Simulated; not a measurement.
The numbers below are computed, except where a source is named.
Exchange energies: the exact (Fock) value of the Kohn-Sham orbitals and density-functional approximations, as 100 (|E| - |E exact|)/|E exact|, negative where the magnitude is too small. Species: Ge3+ [Ar] 3d10 4s1; At52+ [Ar] 3d10 4s2 4p3; Rb4+ [Ar] 3d10 4s2 4p3. Code: a radial shooting solver on a logarithmic mesh with Libxc functionals. Model: non-relativistic Kohn-Sham, LDA (Slater exchange, Perdew-Wang correlation), spin-polarised, spherical densities, point nucleus. Every spin shell is full or empty, so the densities are truly spherical. Functionals are evaluated on that one density, not self-consistently.

functional,Ge3+,At52+,Rb4+
exact (hartree),-76.5416,-271.868,-96.4189
LDA,-5.69,-4.92,-5.50
B88,+0.22,+0.02,+0.08
PBE,-0.27,-0.45,-0.40
PBEsol,-2.49,-2.28,-2.50
RPBE,+0.03,-0.22,-0.14
PW86,+0.25,-0.25,+0.03
OPTX,+0.94,+1.35,+0.94
WC,-0.88,-0.90,-0.95
B86b,+0.23,-0.03,+0.08
G96,+0.47,+0.37,+0.35
TPSS,+0.10,-0.37,-0.11
SCAN,+0.34,+0.08,+0.25
r2SCAN,+0.08,-0.20,-0.02
MS2,-0.27,-0.66,-0.43
TASK,-2.42,-2.18,-2.39

Run times: 3 timed runs behind this took 0.37 to 0.43 s of wall time each, on one thread (processor not recorded).
